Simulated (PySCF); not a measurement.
A GIAO shielding run with PySCF 2.14.0 with density-fitted response routines (density fitting, non-relativistic, gas phase) on SMILES CC[C@H]1[SiH2]OCC(=O)[SiH2]1, C$_{5}$H$_{12}$O$_{2}$Si$_{2}$:

```
$ OMP_NUM_THREADS=1 python probes_run.py task.json out

{"job": {"kind": "nmr", "xc": "PBE0", "basis": "pcSseg-1"}, "charge": 0, "multiplicity": 1}
C      2.926993    -0.089143     0.295576
C      1.836094     0.326850    -0.681651
C      0.465735     0.484774    -0.017933
Si    -0.877825     1.088566    -1.246154
O     -2.215997     0.181564    -1.079499
C     -2.898082    -0.129947     0.092942
C     -2.045580    -0.764598     1.177206
O     -2.534675    -1.036088     2.250800
Si    -0.191795    -1.108998     0.793682
H      2.987949     0.617213     1.120549
H      3.893565    -0.117947    -0.203190
H      2.719176    -1.075306     0.703586
H      1.768478    -0.413436    -1.480685
H      2.116866     1.277367    -1.143787
H      0.576415     1.238889     0.770062
H     -0.590030     0.789100    -2.639577
H     -1.146429     2.511894    -1.002823
H     -3.374653     0.767592     0.509140
H     -3.696155    -0.836682    -0.166526
H     -0.140480    -2.244234    -0.134955
H      0.411509    -1.450486     2.082766
```

Hardware: 1 thread of an Arm Neoverse N1, shared host. The job also computes population analyses, field gradients, ring-centre shieldings.

(1) How large is the calculation?

(2) How long does it take, and how much memory does it need?

Results:

(1) 86 electrons, 227 basis functions and 1223 auxiliary functions.

(2) 97 s of wall time, with 15 SCF cycles and 5 response iterations; peak memory 1.1 GiB. Times on a shared host scatter by some tens of per cent.
